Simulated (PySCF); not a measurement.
**Pb(CCH)2 at several levels of theory**

Computed with PySCF 2.14.0 (density fitting, no spin-orbit coupling) at the geometry relaxed with r2SCAN:

```xyz
7
Pb(CCH)2 (singlet)
Pb    0.0000    0.0000   -0.9041
C     1.6433    0.0000    0.6330
C     2.6509    0.0000    1.3359
H     3.5153    0.0000    1.9780
C    -1.6433    0.0000    0.6330
C    -2.6509    0.0000    1.3359
H    -3.5153    0.0000    1.9780
```

| level | basis | state | HOMO (eV) | gap (eV) | charge on Pb1 (e) | dipole about the centre of mass (D) | largest force component (eV/Å) |
| --- | --- | --- | --- | --- | --- | --- | --- |
| r2SCAN | Pb def2-SVP with ECP60, C def2-SVP, H def2-SVP | singlet | -6.51 | 3.04 | 0.65 | 1.79 | 0.02 |
| M06-L | the same | singlet | -6.38 | 3.07 | 0.77 | 2.17 | 0.39 |
| B3LYP | the same | singlet | -7.12 | 3.97 | 0.59 | 1.84 | 0.43 |
| TPSSh | the same | singlet | -6.71 | 3.49 | 0.65 | 1.84 | 0.10 |
| PBE0 | the same | singlet | -7.37 | 4.44 | 0.66 | 1.89 | 0.37 |
| r2SCAN | Pb def2-TZVP with ECP60, C def2-TZVP, H def2-TZVP | singlet | -6.60 | 3.08 | 0.88 | 1.88 | 0.71 |

Charges are Mulliken's, which hang on the basis. The relaxation used the grid (50, 194), these runs (75, 302) or, all-electron (x2c bases, spin-free X2C Hamiltonian), (99, 590).

Q: What does r2SCAN with Pb x2c-SVPall, C x2c-SVPall, H x2c-SVPall give here?

A: state singlet, HOMO (eV) -6.53, gap (eV) 3.04, charge on Pb1 (e) 0.73, dipole about the centre of mass (D) 1.80, largest force component (eV/Å) 0.73. Time: 80 s on 2 threads of AMD EPYC (Zen 3), with other jobs on the host, from free ions and atoms.

In the first row's basis the gap widens with exact exchange: 3.0 to 3.1 eV for r2SCAN, M06-L (none); 3.5 to 4.4 eV for TPSSh, B3LYP, PBE0 (a fixed share).

No frequency check is given that shows the relaxed geometry to be a minimum.
